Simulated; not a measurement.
Values are calculated unless marked as measured or tabulated.
Q: The mean radii <r> (bohr) of the occupied orbitals of an atom or ion are listed with their occupations. Code: a radial shooting solver on a logarithmic mesh with Libxc functionals. Model: non-relativistic Kohn-Sham, PBE, spin-polarised, spherical densities, point nucleus.

orbital  occ.      <r>
1s          2  0.01527
2s          2  0.06372
2p          6  0.05368
3s          2   0.1577
3p          6   0.1492
3d         10   0.1289
4s          2   0.3312
4p          6   0.3293
4d         10   0.3224
4f         14   0.3032
5s          2   0.6483
5p          6   0.6647
5d         10   0.7016

Name the element and its charge. Open shells, if any, are filled with parallel spins first.

A: Z = 99, einsteinium, charge +21: Es21+ in [Xe] 4f14 5d10. The 1s radius gives Z: for a bare nucleus <r> = 1.5/Z, 0.01515 bohr for Z = 99, and screening makes it slightly larger (0.01527 here). The occupations add up to 78, and the charge is Z minus that.

The run behind this took 0.28 s of wall time on one thread (processor not recorded).
